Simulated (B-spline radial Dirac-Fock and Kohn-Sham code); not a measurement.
## Magnetic form factor of the 3d shell of Am⁷⁶⁺

System: the Am⁷⁶⁺ ion, configuration [Ar] 3d1.

Input file task.json (cfg lists n, l and occupation; rrms is the nuclear radius in fm):

```json
{"items": [{
  "Z": 95,
  "q": 76,
  "cfg": [[1, 0, 2], [2, 0, 2], [2, 1, 6], [3, 0, 2], [3, 1, 6], [3, 2, 1]],
  "A": 243,
  "rrms": 5.9048,
  "do": ["scatter"],
  "s": [0.0, 0.05, 0.1, 0.15, 0.2, 0.25, 0.3, 0.35, 0.4, 0.45, 0.5, 0.6, 0.7, 0.8, 0.9, 1.0, 1.1, 1.2, 1.4, 1.6, 1.8, 2.0, 2.5, 3.0, 3.5, 4.0, 5.0, 6.0],
  "pz": [0, 0.1, 0.2, 0.3, 0.4, 0.5, 0.6, 0.8, 1.0, 1.2, 1.4, 1.6, 1.8, 2.0, 2.5, 3.0, 4.0, 5.0, 7.0, 10.0, 15.0, 20.0, 30.0, 40.0, 60.0, 100.0],
  "hv_scatter": [1000, 2000, 5000, 8047.8, 30000, 100000, 200000, 1000000]
}]}
```

Launch: `python xray_run.py task.json out`

These are calculated numbers from an atomic code on a B-spline grid; the model is Dirac-Fock orbitals of the configuration average with a finite nucleus. ⟨j_K⟩ is the integral of the 3d radial density with the spherical Bessel function j_K(4πsr), s = sin θ/λ.

```
s (Å⁻¹)    ⟨j0⟩    ⟨j2⟩    ⟨j4⟩
      0  1.0000  0.0000  0.0000
   0.05  0.9997  0.0001  0.0000
    0.1  0.9987  0.0005  0.0000
   0.15  0.9972  0.0011  0.0000
    0.2  0.9950  0.0020  0.0000
   0.25  0.9921  0.0031  0.0000
    0.3  0.9887  0.0045  0.0000
   0.35  0.9846  0.0061  0.0000
    0.4  0.9800  0.0080  0.0000
   0.45  0.9747  0.0101  0.0000
    0.5  0.9689  0.0124  0.0001
    0.6  0.9555  0.0176  0.0001
    0.7  0.9399  0.0237  0.0002
    0.8  0.9222  0.0306  0.0004
    0.9  0.9026  0.0381  0.0006
      1  0.8812  0.0463  0.0009
    1.1  0.8580  0.0549  0.0013
    1.2  0.8334  0.0641  0.0019
    1.4  0.7802  0.0833  0.0033
    1.6  0.7230  0.1033  0.0053
```

Radial moments of the shell: ⟨r²⟩ = 0.01716, ⟨r⁴⟩ = 0.0004893, ⟨r⁶⟩ = 2.090e-05 in powers of bohr.
